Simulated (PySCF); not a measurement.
C5H11NO.
Atom-mapped SMILES: `[CH3:1][N:2]1[CH2:3][CH2:4][O:5][CH2:6][CH2:7]1` (hydrogens: H8, H9, H10 on C1; H11, H12 on C3; H13, H14 on C4; H15, H16 on C6; H17, H18 on C7)

Geometry (PBE0-D3(BJ)/def2-SVP, Å), atoms numbered from 1 in this order:
```xyz
18
C5H11NO angstrom
C      1.7340    0.7044    1.0114
N      0.4540    0.2002    0.5948
C      0.5495   -1.0523   -0.1219
C     -0.8374   -1.5607   -0.4709
O     -1.5583   -0.6131   -1.2121
C     -1.6754    0.5942   -0.5082
C     -0.3134    1.1664   -0.1596
H      2.4048    0.9587    0.1588
H      2.2511   -0.0439    1.6322
H      1.6036    1.6140    1.6183
H      1.0667   -1.7947    0.5084
H      1.1418   -0.9445   -1.0613
H     -1.3774   -1.8071    0.4664
H     -0.7717   -2.4720   -1.0834
H     -2.2348    1.2917   -1.1488
H     -2.2520    0.4395    0.4269
H     -0.4411    2.0812    0.4428
H      0.2073    1.4601   -1.1017
```

Level: CAM-B3LYP/def2-SVPD in PySCF, non-relativistic, on one gas-phase PBE0-D3(BJ)/def2-SVP geometry that isn't relaxed in the solvent. The solvent is an IEF-PCM continuum (Bondi radii, 1.10 Å for H, scaled by 1.2), and excitations are vertical TDDFT with non-equilibrium linear response and a frozen core. Only the electrostatic response of the medium enters.

| run | E − E(gas) (kcal/mol) | HOMO (eV) | HOMO–LUMO gap (eV) | dipole (D) | lowest singlet (eV) | static polarisability (au) |
| --- | --- | --- | --- | --- | --- | --- |
| gas | 0.00 | -7.72 | 9.13 | 1.38 | 6.24 | 72.7 |
| P | -3.05 | -7.67 | 9.22 | 1.69 | 6.34 | 89.7 |
| Q | -1.89 | -7.67 | 9.19 | 1.57 | 6.29 | 82.7 |

Q: The runs were made in benzene and chloroform. Which run belongs to which solvent?

A: P = chloroform, Q = benzene. The dielectric constants are 2.271 (benzene), 4.711 (chloroform), and the energy falls further as ε rises. The optical constants n² used for the excitations are 2.25, 2.09 in the same order. In this model the ground state sees the solvent through ε alone.

Q: How constant is the ratio of the lowering to (ε − 1)/(2ε + 1)?

A: 
| solvent | (ε − 1)/(2ε + 1) | E − E(gas) (kcal/mol) | ratio (kcal/mol) | polarisation term (kcal/mol) |
| --- | --- | --- | --- | --- |
| benzene | 0.229 | -1.89 | -8.2 | -2.00 |
| chloroform | 0.356 | -3.05 | -8.6 | -3.37 |

The ratio changes by +4.3 % in size from benzene to chloroform. The polarisation term is half the interaction of the solute with the induced surface charges.

Run times: 3 timed runs behind this (TDDFT CAM-B3LYP/def2-SVPD; inputs of 18 atoms) needed 35 to 44 s of wall time each, on one thread of Intel Xeon at 2.6 GHz. The hosts were shared with other jobs.
